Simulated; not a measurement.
Question: The mean radii <r> (bohr) of the occupied orbitals of an atom or ion are listed with their occupations. Calculated with a radial shooting solver on a logarithmic mesh with Libxc functionals: scalar-relativistic Kohn-Sham, r2SCAN, spin-polarised, spherical densities, finite nucleus; meta-GGA in the generalised Kohn-Sham scheme; Fermi nuclear charge, rms radius of each element as measured or else 0.836 A^(1/3) + 0.57 fm.

orbital  occ.      <r>
1s up       1  0.01181
1s down     1  0.01181
2s up       1  0.04949
2s down     1  0.04949
2p up       3  0.04751
2p down     3  0.04751
3s up       1   0.1280
3s down     1   0.1280
3p up       3   0.1345
3p down     3   0.1345
3d up       5   0.1232
3d down     5   0.1231
4s up       1   0.2746
4s down     1   0.2747
4p up       3   0.2999
4p down     3   0.2999
4d up       5   0.3100
4d down     5   0.3100
4f up       7   0.2996
4f down     7   0.2996
5s up       1   0.5582
5s down     1   0.5579
5p up       3   0.6334
5p down     3   0.6330
5d up       5   0.7302
5d down     5   0.7299
6s up       1    1.233
6s down     1    1.236
6p up       3    1.580
6p down     3    1.575
5f up       7    1.079
5f down     6    1.081
7s up       1    3.467

Name the element and its charge. Open shells, if any, are filled with parallel spins first.

Answer: Z = 101, mendelevium, charge +1: Md+ in [Rn] 5f13 7s1. The 1s radius gives Z: for a bare nucleus <r> = (2 gamma + 1)/(2Z) with gamma = sqrt(1 - (Z/c)^2), 0.01164 bohr for Z = 101, and screening makes it slightly larger (0.01181 here). The occupations add up to 100, and the charge is Z minus that.

Timing: the calculation behind this took 0.36 s (wall time) on one thread (processor not recorded).
